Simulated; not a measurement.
Th II, configuration [Rn] 6d1 7s2.

Calculated with a radial shooting solver on a logarithmic mesh with Libxc functionals: Dirac Kohn-Sham, PBE, spin-unpolarised, spherical densities, point nucleus; open shells fill j = l - 1/2 first.

Energy parts (eV):
part                       energy
total                  -722089.75
kinetic                 875919.51
electron-nucleus      -1855048.02
Hartree                 269537.32
exchange-correlation    -12498.56

Orbitals (lengths in bohr, moments of r in powers of bohr; <r^-3> diverges for s and p1/2):
orbital  occ.  eigenvalue (eV)  <r^-3>  small-component weight
1s1/2       2        -109824.2       -                1.21e-01
2s1/2       2        -20347.77       -                2.84e-02
2p1/2       2        -19601.97       -                2.85e-02
2p3/2       4        -16167.09   32620                2.43e-02
3s1/2       2        -5103.920       -                9.73e-03
3p1/2       2        -4766.309       -                9.67e-03
3p3/2       4        -3979.541    8013                8.44e-03
3d3/2       4        -3442.684    1422                8.33e-03
3d5/2       6        -3281.344    1108                8.02e-03
4s1/2       2        -1288.465       -                3.49e-03
4p1/2       2        -1137.624       -                3.39e-03
4p3/2       4        -934.8608    2085                2.92e-03
4d3/2       4        -693.9495   345.1                2.71e-03
4d5/2       6        -656.4712   261.9                2.59e-03
4f5/2       6        -340.5192   63.47                2.25e-03
4f7/2       8        -330.9650   59.56                2.20e-03
5s1/2       2        -289.2838       -                1.09e-03
5p1/2       2        -231.9499       -                9.98e-04
5p3/2       4        -185.5124   475.9                8.41e-04
5d3/2       4        -101.8304   64.00                6.56e-04
5d5/2       6         -94.9983   47.97                6.22e-04
6s1/2       2         -52.9253       -                2.69e-04
6p1/2       2         -36.3568       -                2.16e-04
6p3/2       4         -28.4153   79.16                1.71e-04
7s1/2       2         -10.0375       -                4.75e-05
6d3/2       1          -9.8052   6.003                8.06e-05
6d5/2       0          -9.1776   4.368                7.42e-05
7p1/2       0          -6.6356       -                3.25e-05
7p3/2       0          -5.6259   10.30                2.67e-05

The highest occupied level is 6d3/2 at -9.805 eV. For comparison, the ionisation energy in NIST's Atomic Spectra Database is 12.1 eV (measured). In exact Kohn-Sham theory the highest level is minus the ionisation energy, but local and semilocal functionals leave it too shallow, through self-interaction and a potential that decays too fast; potentials with the right tail come closer.

Beside tabulated values, note that spin-unpolarised runs miss the spin-polarisation part of the exchange energy of open shells.

Timing: the run behind this took 0.26 s of wall time on one thread (processor not recorded).
